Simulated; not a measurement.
```xyz
11

F    -1.2538   -1.5995    0.5719
C    -1.3309   -0.9281   -0.6151
O    -0.0761   -0.8942   -1.2134
B     0.9358   -0.1445   -0.7112
Si    0.8475    1.0691    0.9188
H    -1.6984    0.0805   -0.4048
H    -2.0020   -1.4772   -1.2768
H     1.9686   -0.2526   -1.3117
H     1.6093    0.4162    2.0202
H     1.5225    2.3587    0.6030
H    -0.5226    1.3716    1.4190
```

Total charge 0; spin multiplicity 1.

Q: List the ωB97M-V/def2-TZVPP orbital energies in eV. (Best estimate.)

A: the program gave: Occupied: -1806.58, -677.91, -527.45, -285.38, -188.76, -147.72, -101.83, -101.83, -101.81, -37.13, -32.64, -22.84, -19.08, -17.97, -17.70, -17.51, -14.99, -14.45, -13.71, -13.41, -12.40, -12.00, -11.92, -10.15. Lowest empty: 0.54, 2.43, 2.66, 2.94, 3.20, 3.45, 3.62, 4.28.

Wall-clock times of runs on this molecule (11 atoms): B97M-V/def2-TZVPP single point, 5 s; wB97M-V/def2-TZVPP single point, 10 s. They ran on 4 threads of virtual AMD Turin. The hosts were shared, and the program was a development build.
